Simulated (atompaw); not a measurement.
# Scattering properties, PAW (atompaw) potential for B (Z = 5)

atompaw 4.2.0.5 input, output lines left out:

```
B 5
GGA-PBE scalarrelativistic loggrid 1500 logderivrange -15 5 501
2 2 0 0 0 0
2 1 1
0 0 0
v
v
v
2
3.00 2.25 2.35 2.55
n
y
4.8
n
y
0.5
y
1.35
n
custom polynom gramschmidtortho sinc
bessel
0.40
0.60
3.00
3.00
3.00
3.00
```

The phase is arctan(r·u′/u) with u = r·R(r), unwrapped; energies in Ry, scanned from -15 to 5 Ry. A pole is an energy at which the radial function vanishes at the test radius. The pseudo phase is shifted by a multiple of π to meet the all-electron one at the reference energy, and phase errors are pseudo minus all-electron; the curves can meet again beyond the range given. Levels narrower than the energy grid can be missing from the lists of poles.

| channel | radius (bohr) | reference energy (Ry) | poles, all-electron | poles, pseudo | unbroken range about the reference energy with phases within 0.05 rad | phase error 1 Ry above the reference energy (rad) |
| --- | --- | --- | --- | --- | --- | --- |
| s | 3.02 | -0.69 | -0.39, 3.73 | -0.39, 4.04 | below 1.0 | +0.007 |
| p | 3.02 | -0.27 | 0.10, 3.53 | 0.19, 3.84 | -0.4 to 0.1 | +0.156 |
| d | 3.02 | 0.50 | 2.27 | 2.27 | below 4.1 | +0.000 |

Phases in the d channel:

```json
{"E (Ry)": "-15.00", "all-electron": "1.486", "pseudo": "1.486"}
{"E (Ry)": "-14.52", "all-electron": "1.485", "pseudo": "1.485"}
{"E (Ry)": "-14.04", "all-electron": "1.483", "pseudo": "1.483"}
{"E (Ry)": "-13.56", "all-electron": "1.482", "pseudo": "1.482"}
{"E (Ry)": "-13.08", "all-electron": "1.480", "pseudo": "1.480"}
{"E (Ry)": "-12.60", "all-electron": "1.479", "pseudo": "1.479"}
{"E (Ry)": "-12.12", "all-electron": "1.477", "pseudo": "1.477"}
{"E (Ry)": "-11.64", "all-electron": "1.475", "pseudo": "1.475"}
{"E (Ry)": "-11.16", "all-electron": "1.473", "pseudo": "1.473"}
{"E (Ry)": "-10.68", "all-electron": "1.471", "pseudo": "1.471"}
{"E (Ry)": "-10.20", "all-electron": "1.469", "pseudo": "1.469"}
{"E (Ry)": "-9.72", "all-electron": "1.466", "pseudo": "1.466"}
{"E (Ry)": "-9.24", "all-electron": "1.464", "pseudo": "1.464"}
{"E (Ry)": "-8.76", "all-electron": "1.461", "pseudo": "1.461"}
{"E (Ry)": "-8.28", "all-electron": "1.458", "pseudo": "1.458"}
{"E (Ry)": "-7.80", "all-electron": "1.455", "pseudo": "1.455"}
{"E (Ry)": "-7.32", "all-electron": "1.451", "pseudo": "1.451"}
{"E (Ry)": "-6.84", "all-electron": "1.447", "pseudo": "1.447"}
{"E (Ry)": "-6.36", "all-electron": "1.443", "pseudo": "1.443"}
{"E (Ry)": "-5.88", "all-electron": "1.438", "pseudo": "1.438"}
{"E (Ry)": "-5.40", "all-electron": "1.432", "pseudo": "1.432"}
{"E (Ry)": "-4.92", "all-electron": "1.426", "pseudo": "1.426"}
{"E (Ry)": "-4.44", "all-electron": "1.419", "pseudo": "1.419"}
{"E (Ry)": "-3.96", "all-electron": "1.411", "pseudo": "1.411"}
{"E (Ry)": "-3.48", "all-electron": "1.401", "pseudo": "1.401"}
{"E (Ry)": "-3.00", "all-electron": "1.389", "pseudo": "1.390"}
{"E (Ry)": "-2.52", "all-electron": "1.375", "pseudo": "1.375"}
{"E (Ry)": "-2.04", "all-electron": "1.357", "pseudo": "1.357"}
{"E (Ry)": "-1.56", "all-electron": "1.332", "pseudo": "1.332"}
{"E (Ry)": "-1.08", "all-electron": "1.297", "pseudo": "1.297"}
{"E (Ry)": "-0.60", "all-electron": "1.242", "pseudo": "1.242"}
{"E (Ry)": "-0.12", "all-electron": "1.142", "pseudo": "1.142"}
{"E (Ry)": "0.36", "all-electron": "0.892", "pseudo": "0.892"}
{"E (Ry)": "0.84", "all-electron": "-0.079", "pseudo": "-0.079"}
{"E (Ry)": "1.32", "all-electron": "-1.161", "pseudo": "-1.161"}
{"E (Ry)": "1.80", "all-electron": "-1.448", "pseudo": "-1.448"}
{"E (Ry)": "2.28", "all-electron": "-1.573", "pseudo": "-1.573"}
{"E (Ry)": "2.76", "all-electron": "-1.663", "pseudo": "-1.663"}
{"E (Ry)": "3.24", "all-electron": "-1.765", "pseudo": "-1.763"}
{"E (Ry)": "3.72", "all-electron": "-1.952", "pseudo": "-1.944"}
{"E (Ry)": "4.20", "all-electron": "-2.677", "pseudo": "-2.601"}
{"E (Ry)": "4.68", "all-electron": "-4.127", "pseudo": "-4.066"}
```

Timing: the atompaw run behind this took 0.61 s of wall time on one thread (processor not recorded).
